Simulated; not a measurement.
Basis-set extrapolation for C₂H₇FSi₂, SMILES `FC=C([SiH3])[SiH3]` (PBE0-D4/def2-TZVP geometry, frozen core). Multiplicity 1, RHF reference.

```
                      def2-TZVPP   def2-QZVPP
                 HF  -757.184047  -757.209966
    MP2 correlation    -0.820317    -0.883122
CCSD(T) correlation    -0.908002      not run
```

Energies in hartree. Use E(X) = E(∞) + A·exp(−7.88·√X) for Hartree–Fock and E(X) = E(∞) + B·X^(−2.97) for correlation, with X = 3 and 4, and add CCSD(T) minus MP2 of the smaller set to the MP2 limit.

Problem. What is the CCSD(T) energy at the basis-set limit?

Solution. HF limit: -757.209966 + (-0.025919) × 0.13774 = -757.21354. MP2 limit: -0.883122 + (-0.062805) × 0.74074 = -0.92964. Higher-order term: -0.908002 − (-0.820317) = -0.08769. Total: -758.23087 hartree, 87.1 kcal/mol below CCSD(T)/def2-TZVPP.

Wall times of runs on this molecule (12 atoms): PBE0-D4/def2-TZVPP single point, 3.6 s; CCSD(T)/def2-TZVPP single point, 3.3 min. They ran on 4 threads of Arm Neoverse V1. The hosts were shared with other jobs. The program was a development build.
